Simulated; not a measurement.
Computed with an electronic-structure code on PBE0-D4/def2-TZVP structures; ΔE is electronic, products minus reactants. CBS: MP2 limit from def2 TZ/QZ plus the TZ coupled-cluster correction, frozen cores. DFT in def2-TZVPP. Each species was taken in one conformer, which may not be the lowest.

Reaction (formal exchange of groups at the Si–H bond): `[SiH3][SiH]1CC1` + `CCC(C)Cl` → `Cl[SiH2][SiH]1CC1` + `CCCC`

`[SiH3][SiH]1CC1`:

Cartesian coordinates in Å:
```
Si -1.525 -0.047 -1.456
Si -0.363 -0.500 0.495
C 0.805 0.790 1.157
C 1.495 -0.390 0.472
H -1.754 -1.280 -2.257
H -2.845 0.579 -1.176
H -0.702 0.901 -2.256
H -0.959 -1.426 1.488
H 0.868 1.750 0.655
H 0.927 0.868 2.232
H 1.999 -0.182 -0.466
H 2.056 -1.063 1.112
```

`CCC(C)Cl`:

Z-matrix (Å, degrees):
```
C
C 1 1.517
H 1 1.094 2 111.1
H 1 1.092 2 110.9 3 119.8
H 1 1.091 2 111.1 3 -120.0
C 2 1.515 1 114.5 3 58.3
H 2 1.097 1 109.7 3 -61.6
H 2 1.095 1 110.5 3 -178.8
Cl 6 1.805 2 110.0 1 63.0
C 6 1.510 2 113.1 1 -175.0
H 6 1.092 2 109.9 1 -51.2
H 10 1.094 6 109.6 2 60.6
H 10 1.092 6 110.6 2 -58.8
H 10 1.090 6 111.3 2 -179.4
```

`Cl[SiH2][SiH]1CC1`:

Cartesian coordinates in Å:
```
Cl -2.220 0.989 1.333
Si -0.200 1.155 1.731
Si 0.873 -0.015 0.044
C -0.009 -0.133 -1.589
C -0.073 -1.407 -0.746
H 0.043 0.594 3.083
H 0.140 2.601 1.753
H 2.353 -0.087 0.047
H -0.939 0.411 -1.716
H 0.591 -0.174 -2.491
H -1.044 -1.671 -0.339
H 0.486 -2.263 -1.110
```

`CCCC`:

Cartesian coordinates in Å:
```
C -1.474 0.108 1.267
C -0.499 -0.502 0.275
C 0.499 0.503 -0.276
C 1.475 -0.108 -1.266
H -2.054 0.912 0.805
H -2.180 -0.633 1.648
H -0.947 0.536 2.125
H -1.053 -0.953 -0.557
H 0.046 -1.325 0.753
H 1.051 0.954 0.556
H -0.047 1.324 -0.755
H 0.949 -0.539 -2.123
H 2.056 -0.910 -0.802
H 2.180 0.634 -1.648
```

```tsv
level	ΔE (kcal/mol)
PBE-D4	-31.2
PBE0-D4	-32.3
```

**Question.** What does CCSD(T)/CBS give? (An estimate is asked.)

**Answer.** The calculation gave: -32.3 kcal/mol. The listed levels differ from it by 1.1, 0.0 kcal/mol.

Largest T1 diagnostic among the species: 0.012.

From PBE to PBE0 (25 % exact exchange), in def2-TZVPP and without D4, ΔE moves by −1.1 kcal/mol. In def2-TZVPP, CCSD(T) changes the Hartree–Fock value by +2.7 kcal/mol (the triples alone add +0.6 kcal/mol) and MP2 changes it by +1.6 kcal/mol.

CCSD(T)/CBS has its own doubt, a few kJ/mol and more with outer-core shells, so smaller differences from it don't rank the levels.

Wall-clock times of runs on species here (12 to 14 atoms): PBE0-D4/def2-TZVPP single point (4 runs), 2.2 to 4.7 s each on 2 to 4 threads; PBE-D4/def2-TZVPP single point (4 runs), 1.8 to 4.5 s each on 2 to 4 threads; PBE0-D4/def2-TZVP relaxation (4 runs), 18 to 43 s each on 2 to 4 threads; CCSD(T)/def2-TZVPP single point (4 runs), 4.7 s to 4.3 min each on 2 to 4 threads, plus one NVIDIA H100 GPU for one of the runs; PBE0-D4/def2-TZVP vibrational analysis (2 runs), 3.1 min each on 2 to 4 threads. They ran on various Arm Neoverse and Intel Xeon processors (where recorded). Some hosts and some GPUs were shared, and the program was a development build.
